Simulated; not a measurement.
Species: Np32+. Configuration: [Kr] 4d10 4f14 5s1.

All-electron calculation, scalar-relativistic Kohn-Sham, LB94 model potential, spin-polarised, spherical densities, finite nucleus; open shells are filled with parallel spins first (spin-orbit coupling, left out, can overturn this in heavy ions); Fermi nuclear charge, rms radius 5.7436 fm. Program: a radial shooting solver on a logarithmic mesh with Libxc functionals.

Energy parts (eV):
part                   energy
kinetic             911350.62
electron-nucleus  -1893221.32
Hartree             224505.14
(The LB94 potential has no energy functional, so no total or exchange-correlation energy is given.)

Orbitals (lengths in bohr, moments of r in powers of bohr; <r^-3> diverges for s and p1/2):
orbital,occ.,eigenvalue (eV),<r^-3>,<r^2>,<r^4>
1s up,1,-120383.5,-,0.0002533,1.839e-07
1s down,1,-120382.8,-,0.0002533,1.839e-07
2s up,1,-23419.14,-,0.003774,0.00002498
2s down,1,-23418.80,-,0.003774,0.00002498
2p up,3,-19571.30,50080,0.003389,0.00002293
2p down,3,-19571.06,50080,0.003389,0.00002293
3s up,1,-6645.870,-,0.02411,0.0008753
3s down,1,-6645.600,-,0.02411,0.0008753
3p up,3,-5579.187,12240,0.02589,0.001047
3p down,3,-5578.961,12240,0.02589,0.001047
3d up,5,-4668.636,1350,0.02153,0.0008053
3d down,5,-4668.424,1350,0.02153,0.0008053
4s up,1,-2379.656,-,0.1099,0.01716
4s down,1,-2379.523,-,0.1100,0.01719
4p down,3,-2028.558,3287,0.1276,0.02347
4p up,3,-2028.457,3291,0.1274,0.02342
4d down,5,-1680.769,336.0,0.1366,0.02811
4d up,5,-1680.529,336.5,0.1364,0.02802
4f down,7,-1316.370,77.95,0.1287,0.02790
4f up,7,-1316.162,78.09,0.1284,0.02778
5s down,0,-1171.673,-,0.3927,0.2081
5s up,1,-1170.291,-,0.3932,0.2086

The highest occupied level is 5s up at -1170.3 eV. The configuration is held as typed, so some empty levels lie below it. The density falls to 0.001 e/bohr^3 at r = 1.22 bohr. Summed over all electrons, <r^2> = 4.990 bohr^2, which gives a Langevin (diamagnetic) susceptibility term of -3.95 x 10^-6 cm^3/mol. For comparison, the ionisation energy in NIST's Atomic Spectra Database is 1170 eV (theoretical). In exact Kohn-Sham theory the highest level is minus the ionisation energy; the functional's error, spin-orbit coupling or QED terms that a run lacks, the filling of open shells and the uncertainty of a tabulated value can all part the two. The electron density at the nucleus is 7.471e+06 e/bohr^3 (large components only). The spin density at the nucleus is 10226 e/bohr^3 (1s 46, 2s 10, 3s 5, 4s 24, 5s 10140). Spin moment in Bohr magnetons: 1.

Timing: the run behind this took 0.47 s (wall time) on one thread (processor not recorded).
